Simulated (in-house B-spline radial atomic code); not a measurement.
The outermost shell (largest non-relativistic mean radius) with and without relativity; Dirac values are averaged over j. Computed with a B-spline radial code for spherical atoms: non-relativistic Hartree-Fock and Dirac-Hartree-Fock, averages of the configuration (point nuclei without relativity, finite nuclei with it).

| ion | configuration | outermost shell | radius non-relativistic (bohr) | radius Dirac (bohr) | radius change (%) | level non-relativistic (eV) | level Dirac (eV) | spin-orbit splitting (eV) |
| --- | --- | --- | --- | --- | --- | --- | --- | --- |
| S4+ | [Ne] 3s2 | 3s | 1.4871 | 1.4829 | -0.28557 | -70.804 | -70.999 | - |
| Sr4+ | [Ar] 3d10 4s2 4p4 | 4p | 1.4603 | 1.4519 | -0.57739 | -71.326 | -71.586 | 1.4158 |
| I4+ | [Kr] 4d10 5s2 5p1 | 5p | 2.082 | 2.0573 | -1.1857 | -49.341 | -49.744 | 1.527 |
| Nd4+ | [Xe] 4f2 | ? | ? | ? | ? | ? | ? | ? |
| Sm4+ | [Xe] 4f4 | ? | ? | ? | ? | ? | ? | ? |
| Np4+ | [Rn] 5f3 | 6p | 1.7752 | 1.6899 | -4.8048 | -63.005 | -66.298 | 11.517 |
| Es4+ | [Rn] 5f9 | 6p | 1.6264 | 1.5184 | -6.6389 | -68.985 | -74.853 | 17.252 |

(1) Fill in the row of Nd4+.

(2) Fill in the row of Sm4+.

(3) Which member changes most?

## Answers

(1) outermost shell: 5p; radius non-relativistic (bohr): 1.6142; radius Dirac (bohr): 1.5874; radius change (%): -1.6601; level non-relativistic (eV): -68.064; level Dirac (eV): -68.988; spin-orbit splitting (eV): 3.9647.

(2) outermost shell: 5p; radius non-relativistic (bohr): 1.5618; radius Dirac (bohr): 1.5312; radius change (%): -1.9583; level non-relativistic (eV): -70.352; level Dirac (eV): -71.56; spin-orbit splitting (eV): 4.5658.

(3) Einsteinium (Es4+): its 6p shell contracts by 6.6 %.

Cost: 14 timed runs behind this took 0.03 to 1.8 s of wall time each (median 0.41 s), on one thread (processor not recorded).
